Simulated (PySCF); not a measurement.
**Two-component Hartree-Fock for Fm⁵⁴⁺ (fermium, charge +54)**

Start: [Kr] 4d10. Calculated with PySCF 2.14 in an even-tempered Gaussian basis (16 s from 8.6 bohr⁻², ratio 2.8; 14 p from 11 bohr⁻², ratio 2.8; 9 d from 11 bohr⁻², ratio 2.8; 3 f from 49 bohr⁻², ratio 3): generalised Hartree-Fock with the X2C-1e Hamiltonian and a Gaussian nucleus; one run each with spin-orbit coupling (SO) switched off, then screened by Boettger's factors.

```tsv
spinor shell	electrons	ε, spin-free (eV)	ε, screened SO (eV)	weight of nominal j (screened SO)	rms radius, screened SO (bohr)
1s1/2	2	-145671.4	-145536.4	1.000	0.0134
2s1/2	2	-30569.3	-30526.9	1.000	0.0543
2p1/2	2	-25207.1	-29594.7	1.000	0.0451
3s1/2	2	-10021.5	-10008.0	1.000	0.138
3p1/2	2	-8533.6	-9586.6	1.000	0.131
3p3/2	4	-8533.6	-8172.1	1.000	0.151
3d3/2	4	-7380.6	-7540.9	1.000	0.130
3d5/2	6	-7380.6	-7267.4	1.000	0.135
4s1/2	2	-4432.2	-4427.7	1.000	0.285
4p1/2	2	-3893.5	-4236.4	1.000	0.282
4p3/2	4	-3893.5	-3773.6	1.000	0.320
4d3/2	4	-3440.2	-3491.9	1.000	0.302
4d5/2	6	-3440.2	-3403.6	1.000	0.311
```

(1) Where does 2p3/2 lie, and what is the 2p spin-orbit splitting (screened SO)?

| quantity | spin-free | screened SO |
| --- | --- | --- |
| E (hartree) | -32584.93720 | -32738.98641 |
| M_J | 0 | 0 |
| ⟨J²⟩ | 0.000 | 0.000 |
| ⟨L²⟩ | 0.000 | 0.355 |
| ⟨S²⟩ | 0.000 | 0.355 |

Breit and QED terms are absent; they matter most for the inner s and p1/2 levels.

Densities and radii are taken from the X2C orbitals without a picture-change correction, which distorts them close to the nucleus.

Without spin-orbit coupling the j labels of p, d and f shells carry no meaning; the spin-free column gives the mean over the occupied spinors of each nl shell.

Answers

(1) At -23757.9 eV, 5836.8 eV above 2p1/2.
